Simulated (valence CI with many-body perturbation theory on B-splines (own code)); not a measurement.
# Questions on Ds47+

Level of theory: relativistic CI+MBPT: three valence electrons over a frozen Dirac-Fock core [Kr] 4d10 4f14, a basis of 9 s, 9 p, 8 d, 6 f, 3 g, 1 h functions for each j, with the one-electron correlation potential Σ1 (screened to all orders), the two-electron term Σ2, the three-electron term Σ3, Breit, model QED; selected single and double excitations, second order for the rest, scaled by the run's own slope (own B-spline code, finite nucleus).

No measured spectrum was set against this ion. As an estimate, large intervals hold to a few tenths of a per cent, small ones and those within an open d or f shell to about a per cent. The list stops below the first excitations out of the core. The start configuration was taken from a lighter ion of the sequence.

Levels are named by their leading jj configuration (3d3/2^4 stands for four electrons in 3d with j = 3/2), which in mixed levels can hold well under half, so a name can repeat and another be missing.

Rates and lifetimes use the calculated energies. Strong lines usually hold to 10 to 20 %, long lifetimes can be off by a factor of two.

**Question.** What is the ground level?

**Answer.** (5s^2 5p1/2) J=1/2, composition 100 % 5s²5p ²P°, g = 0.658.

**Question.** Where does the other parity begin?

**Answer.** At (5s 5p1/2^2) J=1/2, 874700 cm⁻¹.

**Question.** Name the longest-lived excited levels whose lifetime is computed, and their main decay.

**Answer.** (5s^2 5p3/2) J=3/2 at 1956400 cm⁻¹ lives 3.70 ns, mostly by E1 to (5s 5p1/2^2) J=1/2.

**Question.** How well does LS coupling describe the low levels?

**Answer.** Among the lowest 7 levels the leading LS term, summed over configurations, holds 76 % on average. For single configurations the figures are 75 % in LS and 99 % in jj coupling. Terms mix most in the J = 1/2 level at 874700 cm⁻¹, where the leading one holds 49 %.

**Question.** Among levels below 2973800 cm⁻¹, which E1 lines absorb most strongly from the ground level?

**Answer.** to (5s 5p1/2 5p3/2) J=3/2 at 3.487 nm, f = 0.937; to (5s 5p1/2 5p3/2) J=1/2 at 3.481 nm, f = 0.689; to (5s 5p1/2^2) J=1/2 at 11.43 nm, f = 0.125.

**Question.** What is the ionisation energy?

**Answer.** 2182.7 eV.

Run time: the calculation behind this took 81 s of wall time on one thread of Arm Neoverse V1. The host was shared with other jobs, which can slow a run.
